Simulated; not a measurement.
The numbers below are computed, except where a source is named.
Species: Kr2+. Configuration: [Ar] 3d10 4s2 4p4.

Level of theory: Dirac Kohn-Sham, BLYP, spin-unpolarised, spherical densities, point nucleus; open shells fill j = l - 1/2 first (a radial shooting solver on a logarithmic mesh with Libxc functionals).

Energy parts (hartree):
| part | energy |
|---|---|
| total | -2789.50912 |
| kinetic | 2864.89536 |
| electron-nucleus | -6709.03080 |
| Hartree | 1150.90940 |
| exchange-correlation | -96.28308 |

Orbitals (lengths in bohr, moments of r in powers of bohr; r(90%) holds 90 % of the orbital's charge):
1s1/2: occ. 2; eigenvalue (hartree) -521.1941; r(90%) 0.0742; <1/r> 36.77; <r^4> 0.00001385; <r> 0.04148
2s1/2: occ. 2; eigenvalue (hartree) -69.43263; r(90%) 0.284; <1/r> 8.228; <r^4> 0.002721; <r> 0.1832
2p1/2: occ. 2; eigenvalue (hartree) -62.84776; r(90%) 0.257; <1/r> 8.198; <r^4> 0.001861; <r> 0.1573
2p3/2: occ. 4; eigenvalue (hartree) -60.86787; r(90%) 0.263; <1/r> 7.913; <r^4> 0.002022; <r> 0.1613
3s1/2: occ. 2; eigenvalue (hartree) -10.61363; r(90%) 0.789; <1/r> 2.714; <r^4> 0.1655; <r> 0.5302
3p1/2: occ. 2; eigenvalue (hartree) -8.28904; r(90%) 0.814; <1/r> 2.600; <r^4> 0.1870; <r> 0.5333
3p3/2: occ. 4; eigenvalue (hartree) -7.99748; r(90%) 0.829; <1/r> 2.531; <r^4> 0.2018; <r> 0.5438
3d3/2: occ. 4; eigenvalue (hartree) -3.94327; r(90%) 0.905; <1/r> 2.285; <r^4> 0.2996; <r> 0.5526
3d5/2: occ. 6; eigenvalue (hartree) -3.89524; r(90%) 0.911; <1/r> 2.267; <r^4> 0.3079; <r> 0.5565
4s1/2: occ. 2; eigenvalue (hartree) -1.68550; r(90%) 2.20; <1/r> 0.8920; <r^4> 10.12; <r> 1.500
4p1/2: occ. 2; eigenvalue (hartree) -1.15044; r(90%) 2.58; <1/r> 0.7684; <r^4> 18.74; <r> 1.721
4p3/2: occ. 2; eigenvalue (hartree) -1.12071; r(90%) 2.62; <1/r> 0.7523; <r^4> 20.13; <r> 1.753
4d3/2: occ. 0; eigenvalue (hartree) -0.44730; r(90%) 4.31; <1/r> 0.4647; <r^4> 143.2; <r> 2.779
4d5/2: occ. 0; eigenvalue (hartree) -0.44533; r(90%) 4.33; <1/r> 0.4623; <r^4> 145.6; <r> 2.792
5s1/2: occ. 0; eigenvalue (hartree) -0.47089; r(90%) 5.40; <1/r> 0.3446; <r^4> 366.9; <r> 3.773

The highest occupied level is 4p3/2 at -30.496 eV. For comparison, the ionisation energy in NIST's Atomic Spectra Database is 35.84 eV (measured). In exact Kohn-Sham theory the highest level is minus the ionisation energy, but local and semilocal functionals leave it too shallow, through self-interaction and a potential that decays too fast; potentials with the right tail come closer.

Beside tabulated values, note that spin-unpolarised runs miss the spin-polarisation part of the exchange energy of open shells.

Time and hardware: the calculation behind this took 0.12 s of wall time on one thread of AMD EPYC 7R43. The host was shared with other jobs, which can slow a run.
